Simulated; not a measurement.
A geometry optimisation was started from the structure below. PbF3, start shape: trigonal planar.

```xyz
4

Pb     0.0000     0.0000     0.0000
F      2.0945     0.0000     0.0000
F     -1.0472     1.8139     0.0000
F     -1.0472    -1.8139     0.0000
```
Charge 0, spin multiplicity 2.

Calculation: B3LYP (VWN5)-D3(BJ)/def2-TZVP with def2 ECPs, unrestricted as run.

After 2 energy evaluations the energy has fallen by 0.08 kJ/mol and the intended bonds are there, in a shape that is trigonal planar. The end point (D3h): first-order saddle, 98i cm⁻¹. The lowest imaginary mode moves mainly F2, F3, F4. The symmetry of the start probably held the run here.
Displaced along the imaginary mode, the structure relaxes by a further 18.90 kJ/mol and now the bonds are those of the previous point, in a shape that is pyramidal, angles summing to 324° (now against before: sorted bond angles differing by up to 12°). The end point (C3v): minimum.

Final distances Pb1–F2 2.054 Å, Pb1–F3 2.054 Å, Pb1–F4 2.054 Å; angles at Pb1 108, 108, 108°.

At the end point <S²> = 0.76. Spin–orbit coupling is left out, which matters for heavy atoms. Bonds are judged by distance (1.2 times the sum of covalent radii, 1.32 for bridging hydrogen, 1.5 where pieces are held stiffly; atoms across a flat four-ring of two O, N, S or halogen bridges, and doubly bridged s-block atoms, are not joined).
